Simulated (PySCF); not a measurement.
**Gas-phase XPS of `N#C[Si@H](N)[SiH3]`, computed**

CH6N2Si2.
SMILES with atom numbers: `[N:1]#[C:2][Si@H:3]([NH2:4])[SiH3:5]`

Cartesian coordinates in Å at the PBE0-D3(BJ)/def2-SVP level; atoms count from 1:
```
atom  x, y, z in Å
N1    -0.729    3.002   -0.649
C2    -0.586    1.851   -0.597
Si3   -0.374   -0.011   -0.458
N4    -1.533   -0.757    0.573
Si5    1.796   -0.375    0.376
H6    -0.576   -0.503   -1.849
H7    -1.429   -0.690    1.580
H8    -2.513   -0.763    0.309
H9     1.711   -1.294    1.553
H10    2.645   -1.009   -0.677
H11    2.414    0.917    0.800
```

Computed, not measured: PySCF 2.14.0, delta-SCF UKS SCAN, pcX-2 on the ionised atom, pcseg-1 elsewhere, spin-free X2C. Vertical ΔSCF values, vacuum level as zero.

Q: List the computed XPS lines with their assignment.

A: 
| atom(s) | environment | level | binding energy (eV) | 2p1/2 (eV) | above the level's lowest (eV) | count |
| --- | --- | --- | --- | --- | --- | --- |
| Si3 | SiH silicon | Si 1s | 1847.53 | – | +0.86 | 1 |
| Si5 | SiH3 silicon | Si 1s | 1846.67 | – | 0.00 | 1 |
| N4 | silicon-bound nitrogen | N 1s | 405.27 | – | +0.44 | 1 |
| N1 | cyano nitrogen | N 1s | 404.83 | – | 0.00 | 1 |
| C2 | cyano carbon | C 1s | 291.39 | – | 0.00 | 1 |
| Si3 | SiH silicon | Si 2p3/2 | 107.65 | 108.28 | +0.67 | 1 |
| Si5 | SiH3 silicon | Si 2p3/2 | 106.98 | 107.61 | 0.00 | 1 |

The listed N 1s values span 0.44 eV, from N1 (bonded to C (triple bond)) to N4 (bonded to 2 H and Si). Summing the Pauling electronegativity differences to the bonded atoms, each weighted by its formal bond order, gives -1.47 for the lowest site and -2.82 for the highest; the largest sum, -1.47, belongs to N1, 0.44 eV below the top. The smallest sum, -2.82, belongs to N4, 0.44 eV above the lowest.

The listed Si 1s values span 0.86 eV, from Si5 (bonded to 3 H and Si) to Si3 (bonded to N, C, H and Si). Summing the Pauling electronegativity differences to the bonded atoms, each weighted by its formal bond order, gives +0.90 for the lowest site and +2.09 for the highest.

The listed Si 2p3/2 values span 0.67 eV, from Si5 (bonded to 3 H and Si) to Si3 (bonded to N, C, H and Si). Summing the Pauling electronegativity differences to the bonded atoms, each weighted by its formal bond order, gives +0.90 for the lowest site and +2.09 for the highest.

Q: Which effective nuclear charge Zeff reproduces each element's mean 1s value in the hydrogen-like formula E = 13.606 eV × Zeff²?

A: C (Z = 6): mean 291.4 eV, Zeff = 4.63, Z − Zeff = 1.37; N (Z = 7): mean 405.1 eV, Zeff = 5.46, Z − Zeff = 1.54; Si (Z = 14): mean 1847.1 eV, Zeff = 11.65, Z − Zeff = 2.35. Means run over the listed sites, weighted by atom count.

Q: Give the binding energy of C 1s of C2 in hartree and in kJ/mol.

A: 291.39 eV = 10.7084 Eh = 28115 kJ/mol.

Spin–orbit coupling isn't in the SCF: each 2p doublet comes from a relaxed spin-free hole plus a matrix of the shell (mean-field spin–orbit coupling and the ground-state 2p splitting), with 2p3/2 averaged over its two sublevels. 2p1/2 minus 2p3/2 (ligand field included): Si 0.62 eV. One conformer (not necessarily the lowest) at the PBE0-D3(BJ)/def2-SVP geometry, without solvent, vibrations or thermal averaging.

Time and hardware: the PySCF run behind this (11 atoms in its input) took 51 s of wall time on one thread (processor not recorded).
